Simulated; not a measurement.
Trend from Tl+ to U+: ionisation energy by Delta-SCF between NIST ground configurations, and size. Method: Dirac Kohn-Sham, PBE, spin-unpolarised, spherical densities, point nucleus; open shells are shared between the two j in proportion to 2j + 1; computed with a radial shooting solver on a logarithmic mesh with Libxc functionals.

| species | configuration | IE (eV) | NIST (eV) | kind | -e(HOMO) (eV) | outermost | <r> outermost (bohr) |
|---|---|---|---|---|---|---|---|
| Tl+ | [Hg] | 20.786 | 20.428 | exp. | 16.311 (6s1/2) | 6s1/2 | 2.39 |
| Pb+ | [Hg] 6p1 | 13.605 | 15.032 | exp. | 9.375 (6p3/2) | 6p3/2 | 3.12 |
| Bi+ | [Hg] 6p2 | 15.425 | 16.703 | exp. | 10.824 (6p3/2) | 6p3/2 | 2.90 |
| Po+ | [Hg] 6p3 | 17.197 | 19 | semi-emp. | 12.214 (6p3/2) | 6p3/2 | 2.72 |
| At+ | [Hg] 6p4 | 18.935 | 17.88 | semi-emp. | 13.560 (6p3/2) | 6p3/2 | 2.57 |
| Rn+ | [Hg] 6p5 | 20.652 | 19.0 | theory | 14.877 (6p3/2) | 6p3/2 | 2.44 |
| Fr+ | [Rn] | 22.360 | 22 | semi-emp. | 16.174 (6p3/2) | 6p3/2 | 2.32 |
| Ra+ | [Rn] 7s1 | 10.130 | 10.147 | exp. | 7.697 (7s1/2) | 7s1/2 | 4.31 |
| Ac+ | [Rn] 7s2 | 11.918 | 11.75 | semi-emp. | 9.258 (7s1/2) | 7s1/2 | 3.94 |
| Th+ | [Rn] 6d1 7s2 | 12.185 | 12.1 | exp. | 9.244 (6d5/2) | 7s1/2 | 3.72 |
| Pa+ | [Rn] 5f2 7s2 | 13.038 | 11.9 | semi-emp. | 9.062 (5f7/2) | 7s1/2 | 3.76 |
| U+ | [Rn] 5f3 7s2 | 12.265 | 11.6 | exp. | 9.911 (7s1/2) | 7s1/2 | 3.70 |

Reference values: NIST Atomic Spectra Database (exp. = measured, semi-emp. = semi-empirical, theory = theoretical value adopted there). Spin polarisation and multiplet splitting are left out, so open shells lie too high by an amount that depends on their filling. Sharing an open shell by 2j + 1 raises it above the true ground level by a part of the spin-orbit splitting, which enters the differences from NIST.

Beside tabulated values, note that spin-unpolarised runs miss the spin-polarisation part of the exchange energy of open shells.

Run times: 24 timed runs behind this needed 0.24 to 0.32 s of wall time each (median 0.26 s), on one thread (processor not recorded).
